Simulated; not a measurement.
Results of a calculation; reference values are marked as such.
Rb V, 33 electrons, occupied as [Ar] 3d9.5 4s2 4p3 5p0.5 (fractional occupations, a model configuration). Level of theory: Dirac Kohn-Sham, exchange-only LDA, spin-unpolarised, spherical densities, finite nucleus; open shells are shared between the two j in proportion to 2j + 1; Fermi nuclear charge, rms radius 4.2036 fm (a radial shooting solver on a logarithmic mesh with Libxc functionals).

X-ray form factor f0, the Fourier transform of the density (f0(0) = 33):

| sin(theta)/lambda (1/angstrom) | f0 (electrons) |
|---|---|
| 0.05 | 32.584 |
| 0.1 | 31.483 |
| 0.15 | 29.990 |
| 0.2 | 28.335 |
| 0.25 | 26.637 |
| 0.3 | 24.965 |
| 0.4 | 21.891 |
| 0.5 | 19.272 |
| 0.6 | 17.011 |
| 0.8 | 13.192 |
| 1 | 10.274 |
| 1.25 | 7.912 |
| 1.5 | 6.585 |
| 2 | 5.198 |

Run time: the calculation behind this took 0.14 s on one thread (processor not recorded).
